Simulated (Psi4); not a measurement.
The aim was a calculation of OSn, charge -1, doublet, at a GFN2-xTB geometry (such geometries of metal compounds can be far from the true shape) (a state made from the parent by changing its charge; the spin is typed, not shown lowest) (core potentials on Sn) (a gas-phase anion, which may not be bound at this level) with B3LYP/def2-SVP in Psi4.

The Psi4 input:
```
memory 2 GB

molecule mol {
-1 2
Sn   -0.000000   -0.000000   -0.266800
O     0.000000    0.000000    1.667501
}

set {
  basis 6-311g**
  reference uks
}

energy('b3lyp')
print_variables()
```

What the program printed (banner, timings and long lists left out):

```
Traceback (most recent call last):
  File "psi4", line 375, in <module>
  File "<string>", line 23, in <module>
  File "site-packages/psi4/driver/driver.py", line 533, in energy
  File "site-packages/psi4/driver/procrouting/proc.py", line 2760, in run_scf
  File "site-packages/psi4/driver/procrouting/proc.py", line 1934, in scf_helper
  File "site-packages/psi4/driver/p4util/python_helpers.py", line 229, in _core_wavefunction_build
  File "site-packages/psi4/driver/p4util/python_helpers.py", line 169, in _pybuild_basis
  File "site-packages/psi4/driver/qcdb/libmintsbasisset.py", line 722, in pyconstruct
  File "site-packages/psi4/driver/qcdb/libmintsbasisset.py", line 976, in construct

psi4.driver.qcdb.exceptions.BasisSetNotFound: BasisSet::construct: Unable to find a basis set for atom 1 for key BASIS among:
  Shell Entries: ['SN']
  Basis Sets: [('6-311G**', '6-311G**', None)]
  File Path: tmpwyxmpyf6, tmpwyxmpyf6, basis
  Input Blocks:

Printing out the relevant lines from the Psithon --> Python processed input file:
    O     0.000000    0.000000    1.667501
    ""","mol")
    core.IO.set_default_namespace("mol")
    core.set_global_option("BASIS", "6-311g**")
    core.set_global_option("REFERENCE", "uks")
--> energy('b3lyp')
    print_variables()

!----------------------------------------------------------------------------------!
!                                                                                  !
!  BasisSet::construct: Unable to find a basis set for atom 1 for key BASIS among: !
!   Shell Entries: ['SN']                                                          !
!   Basis Sets: [('6-311G**', '6-311G**', None)]                                   !
!   File Path: tmpwyxmpyf6,      !
!     tmpwyxmpyf6,               !
!     basis                                          !
!   Input Blocks:                                                                  !
!                                                                                  !
!----------------------------------------------------------------------------------!

QcdbException BasisSetNotFound: BasisSet::construct: Unable to find a basis set for atom 1 for key BASIS among:
  Shell Entries: ['SN']
  Basis Sets: [('6-311G**', '6-311G**', None)]
  File Path: tmpwyxmpyf6, tmpwyxmpyf6, basis
  Input Blocks:
```

Q: Diagnose this run.

A: 6-311G** has no functions for one of the elements. The program stops before any SCF cycle: `psi4.driver.qcdb.exceptions.BasisSetNotFound: BasisSet::construct: Unable to find a basis set for atom 1 for key BASIS among:`. Mend: use a set that covers all elements, such as def2-SVP.
```diff
 set {
-  basis 6-311g**
+  basis def2-svp
   reference uks
```
The mended run converges to -289.51927 Eh.
